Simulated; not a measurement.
Consider the formal exchange of groups at the Si–I bond: `Cl[SiH2]I` + `BN(C)[SiH2][SiH3]` → `BN([SiH2][SiH3])[SiH2]Cl` + `CI`.

Isolated molecules relaxed with PBE0-D4/def2-TZVP; ΔE leaves out vibrations. CCSD(T)/CBS is the MP2 limit (def2-TZVPP, def2-QZVPP) plus CCSD(T) − MP2 in def2-TZVPP, frozen cores. def2 core potentials past Kr. For I outer-core shells are correlated without core-valence functions, which leaves a few kJ/mol of doubt a bond. Each species was taken in one conformer, which may not be the lowest.

```csv
species,CCSD(T)/CBS(def2) energy (Eh)
`Cl[SiH2]I`,-1047.58245
`BN(C)[SiH2][SiH3]`,-701.75815
`BN([SiH2][SiH3])[SiH2]Cl`,-1412.04425
`CI`,-337.29646
```

(1) Work out ΔE.

Largest T1 diagnostic among the species: 0.013.

Answers

(1) ΔE = (-1412.04425) + (-337.29646) − (-1047.58245) − (-701.75815) = -0.00011 Eh = -0.3 kJ/mol.

The D4 term adds −6.3 kJ/mol with B3LYP and −4.0 kJ/mol with PBE0; it sums over pairs of atoms, weighted by their polarisabilities, and B3LYP, whose exchange is more repulsive, gets the larger term.

B3LYP here is the variant with VWN-RPA as its local correlation; programs differ in this.

Wall-clock time of a run on species here: CCSD(T)/def2-QZVPP single point, 63 s. It ran on 4 threads of Arm Neoverse V1. Shared host; development build.
